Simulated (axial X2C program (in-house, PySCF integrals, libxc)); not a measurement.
# RaSi: from the spin-free to the two-component result

All values were computed with an in-house relativistic program for diatomic molecules. Spin-free means the one-electron spin-free X2C Hamiltonian; two-component (2c) means X2C with spin–orbit coupling and atomic mean-field two-electron Coulomb and Gaunt terms, so the difference of the two also holds small scalar two-electron terms. Basis: Ra dyall-cv3z [15s17p11d7f1g], Si dyall-v3z [8s7p2d1f] (cores contracted in-house); Gaussian nuclei, density fitting, unrestricted open shells. Masses: Ra 226.025 u, Si 27.977 u.

Spin-free state: M_S = 1, Λ = 0 (beyond evenly filled blocks: π+α, π-α); fragments Ra + Si.

| level | Re (Å) | ωe (cm⁻¹) | De (eV) | μ (D) |
| --- | --- | --- | --- | --- |
| PBE0 | 3.142 | 200.5 | 1.647 | -5.41 |
| HF | 3.286 | 184.9 | 1.318 | -5.82 |
| CCSD | 3.197 | 196.5 | 1.275 | n/a |
| CCSD(T) | 3.187 | 198.2 | 1.277 | n/a |
| LDA | 3.088 | 211.3 | 1.911 | -5.37 |

Correlated methods: 14 electrons correlated (number of frozen shells: Ra 5 s, 4 p, 3 d, 1 f; Si 2 s, 1 p), 272 virtual spin orbitals or spinors in MP2, 90 natural virtuals in coupled cluster.

Dipoles are positive if Si is the positive end.

Two-component determinant lowest at the distance of the search:

Ω = 1 (⟨Sz⟩ = 1.00, ⟨Lz⟩ = 0.00 at HF); fragments Ra + Si.

```csv
level,Re (Å),ωe (cm⁻¹),De (eV),μ (D)
PBE0,3.135,201.7,1.658,-5.35
HF,3.280,185.4,1.317,-5.74
CCSD,3.191,197.2,1.286,n/a
CCSD(T),3.182,198.9,1.285,n/a
LDA,3.082,212.6,1.936,-5.32
```

From the two tables, how do the constants change at the CCSD(T) level (2c against spin-free)?

At the CCSD(T) level Re falls by 0.005 Å and ωe rises by 0.7 cm⁻¹; De is not compared, since the atomic limits differ or miss part of their spin–orbit lowering.

One determinant describes the state; a PBE0 search over occupations chose it and may have missed a lower one. Dissociation energies refer to the lowest single-determinant-based atoms at the same level and basis. Density functionals use the spin component along the axis (collinear). Coupled cluster ran in a truncated set of natural virtual spinors; the MP2 energy of the rest was added. (T) has no such correction and the atoms are truncated less, which lowers De at CCSD(T) by a hundredth of an eV or more. The 2c atoms are single determinants rather than J levels; their spin–orbit lowering is only partly caught, and De is too large by that part. This holds for PBE0, CCSD, CCSD(T), LDA. PBE0 can misorder states that lie within some tenths of an eV, so this need not be the ground state of the molecule. The nearest other spin-free determinant of the search, M_S = 2, Λ = 0, lies 0.27 eV up at the distance of the search. Without a current term, density functionals place determinants with orbital angular momentum somewhat too high. With several unpaired electrons one determinant need not be a pure state. Open-shell Ω = 0 determinants with evenly filled partner blocks cannot be reached by this program, so the Ω shown need not be the lowest component. This is the Ω = 1 component of a π² triplet; the 0⁺ component is not one determinant and can lie lowest. The determinant is spin-polarised beyond a pure state at some levels (its spin-free form has ⟨S²⟩ too high), which makes Re and μ there less reliable.

Timing: 8 timed runs behind this (inputs of 2 atoms) took 5 to 62 s of wall time each (median 16 s), on one thread of Arm Neoverse V1. The hosts were shared with other jobs.
